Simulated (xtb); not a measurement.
Input for xtb:
```
$ xtb mol.xyz --gfn 1 --chrg 1 --etemp 5000 --json

# file mol.xyz
4

I      2.30364663    -0.96409997     0.05148080
Ge     0.00000000     0.00000000     0.00000000
I     -1.98717143    -1.51324802    -0.01252948
I     -0.31647520     2.47734799    -0.03895132
```

### Question
What does this run give for the total energy (a free energy at this electronic temperature), partial charges in atom order?

### Answer

```yaml
total energy (a free energy at this electronic temperature): -13.2659 Eh
partial_charges_in_atom_order: I1 0.16, Ge2 0.52, I3 0.16, I4 0.16
```
